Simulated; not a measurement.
Gd XV, 50 electrons, occupied as [Kr] 4d9 4f3 5s2 (not the ground configuration). Method: scalar-relativistic Kohn-Sham, LDA (Slater exchange, Perdew-Wang correlation), spin-polarised, spherical densities, finite nucleus; open shells are filled with parallel spins first (spin-orbit coupling, left out, can overturn this in heavy ions); Fermi nuclear charge, rms radius 5.1569 fm; computed with a radial shooting solver on a logarithmic mesh with Libxc functionals.

Radial electron density D(r) = 4 pi r^2 rho(r):

```
   r/bohr * D(r) (the largest magnitude, 113, reaches the edge; | marks zero)
 0.001329 |  *
 0.001745 |    *
 0.002272 |      *
 0.002958 |          *
 0.003852 |              *
 0.005016 |                    *
 0.006584 |                          *
 0.008573 |                                 *
  0.01116 |                                      *
  0.01454 |                                         *
  0.01893 |                                       *
  0.02484 |                                     *
  0.03235 |                                    *
  0.04212 |                                          *
  0.05485 |                                                   *
    0.072 |                                                      *
  0.09375 |                                               *
   0.1221 |                                        *
    0.159 |                                             *
    0.207 |                                              *
   0.2717 |                               *
   0.3538 |                   *
   0.4606 |                     *
   0.5998 |                   *
    0.781 |         *
    1.025 |   *
    1.335 |*
    1.738 *
    2.263 *
    2.947 *
```

D(r) has 4 maxima, at r = 0.0151, 0.0675, 0.188, 0.503 bohr, and minima at 0.0292, 0.124, 0.374 bohr, inside which lie 1.95, 11.17, 29.28 electrons.

Run time: the calculation behind this needed 0.52 s of wall time on one thread (processor not recorded).
